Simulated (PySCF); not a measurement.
**Electron correlation in Rn⁺ (radon, charge +1)**

[Xe] 4f14 5d10 6s2 6p4 6d1, one real determinant (an excited configuration). All numbers are calculated (PySCF 2.14, the spin-free X2C one-electron Hamiltonian (Gaussian nucleus), in x2c-TZVPPall with one added diffuse shell each of s, p, d, f type (12s8p7d4f, 99 functions)). Frozen: [Xe] 4f14 5d10; 7 electrons correlated.

MP2 pair energies summed by pair of shells (mhartree):

| pair | energy | share (%) |
| --- | --- | --- |
| 6p-6p | -32.90 | 38.8 |
| 6s-6p | -31.41 | 37.1 |
| 6p-6d | -10.37 | 12.2 |
| 6s-6s | -5.74 | 6.8 |
| 6s-6d | -4.29 | 5.1 |

Total MP2 correlation energy: -84.70 mhartree.

Same-spin part -23.03 and opposite-spin part -61.68 mhartree; SCS-MP2 scales them by 1/3 and 6/5 to -81.69 mhartree.

The reference is one real determinant that mixes LS terms of this configuration.

Spin-orbit coupling is strong in this species, so the high-spin LS determinant is a model state.
